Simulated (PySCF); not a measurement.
Compound: C4HClN2O.
SMILES with atom numbers: `[N:1]#[C:2][c:3]1[n:4][c:5]([Cl:6])[cH:7][o:8]1` (hydrogens: H9 on C7)

The calculation used TDDFT wB97X-D/def2-SVPD, vertical, gas phase, core orbitals frozen in the response (PySCF 2.14.0, density-fitted response routines). Geometry: GFN2-xTB; no solvent, vibrations or thermal averaging.

```tsv
state	λ (nm)	E (eV)	f	|μ| (D)	symmetry	main configurations (H = HOMO, L = LUMO)
S1	235.6	5.26	0.261	3.61	A′	H→L (96%)
S2	208.9	5.93	0.0018	0.29	–	H-2→L (71%), H-3→L (26%)
S3	190.2	6.52	0.0000	0.01	–	H→L+1 (78%), H-1→L+1 (9%)
S4	181.0	6.85	0.035	1.15	A′	H-1→L (64%), H→L+2 (28%)
S5	180.8	6.86	0.0000	0.02	–	H-4→L (75%), H-3→L (9%)
S6	171.2	7.24	0.315	3.39	A′	H→L+2 (61%), H-1→L (21%)
S7	170.0	7.29	0.0019	0.26	–	H→L+4 (41%), H→L+3 (15%), H-3→L (14%)
S8	168.3	7.36	0.0000	0.04	–	H-3→L (43%), H-2→L (16%), H-4→L (12%)
```

Triplets, Tamm–Dancoff:

| state | E (eV) | λ (nm) | main configurations (H = HOMO, L = LUMO) |
| --- | --- | --- | --- |
| T1 | 3.49 | 355.0 | H→L (87%) |
| T2 | 5.22 | 237.4 | H→L+2 (60%), H-1→L (30%) |
| T3 | 5.33 | 232.6 | H-2→L (63%), H-3→L (28%) |

The lowest singlet comes at 236 nm (508 kJ/mol) in the ultraviolet; it is strong; its leading configuration is HOMO→LUMO (96%). The strongest level in the table is S6 at 7.24 eV (171 nm, f = 0.315). S4/S5 lie within about 0.01 eV of each other. Löwdin shares by element: HOMO carbon 56% or more, chlorine 19% (atoms not listed hold the other 25%); LUMO nitrogen 34%, carbon 18% or more, oxygen 15% (atoms not listed hold the other 34%). Of the 8 states listed, 3 reach f = 0.01 and 3 stay under 0.0005. Orbital energies (eV): HOMO-3 -11.90, HOMO-2 -11.76, HOMO-1 -11.70, HOMO -9.72, LUMO -0.59, LUMO+1 1.44, LUMO+2 1.62. Weighted by f, the mean energy of these states is 6.37 eV. No computed singlet lies in the visible range (380 to 750 nm); the lowest, at 236 nm, stands 2.00 eV above its violet end (3.26 eV). Symmetry labels in Cs follow from the direction of the transition dipole and are given only for states with f of 0.002 or more. Singlets were solved by full linear response, triplets in the Tamm–Dancoff approximation.

On one thread of an Arm Neoverse N1 (shared host), this took 48 s of wall time.
